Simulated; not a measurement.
The numbers below are computed, except where a source is named.
Valence configurations of Pu I (all share [Rn]). Level of theory: Dirac Kohn-Sham, PBE, spin-unpolarised, spherical densities, point nucleus; open shells fill j = l - 1/2 first (a radial shooting solver on a logarithmic mesh with Libxc functionals). Energies are relative to 5f6 7s2; eigenvalues in eV.

valence              E (eV)  e(5f5/2)  e(6d3/2)  e(7p1/2)  e(7s1/2)
5f6 7s2               0.000    -2.069         -         -    -3.837
5f5 6d0.5 7s2 7p0.5   2.128    -6.263    -3.135    -1.944    -4.846
5f6 6d1 7s1           2.352    -1.456    -1.204         -    -3.595
5f6 6d0.5 7s1 7p0.5   2.388    -2.259    -1.750    -1.560    -4.035
5f6 7s1 7p1           2.549    -3.162         -    -1.894    -4.504
5f5 7s2 7p1           2.818    -7.400         -    -2.317    -5.376
5f6 7p2               5.214    -4.162         -    -2.355         -
5f4 6d2 7s2           5.629    -8.508    -3.226         -    -4.657
5f4.5 7s2 7p1.5       5.972   -10.315         -    -2.759    -6.100

NIST lists [Rn] 5f6 7s2 as the ground configuration; this level of theory agrees among the configurations tried. The energies are those of spherical spin-averaged densities, not of single terms. No valid solution was reached for [Rn] 5f6.5 7s1.5.

Run times: 10 timed runs behind this (1 unconverged or failed) lasted 0.21 to 1.7 s of wall time each (median 0.22 s), on one thread (processor not recorded).
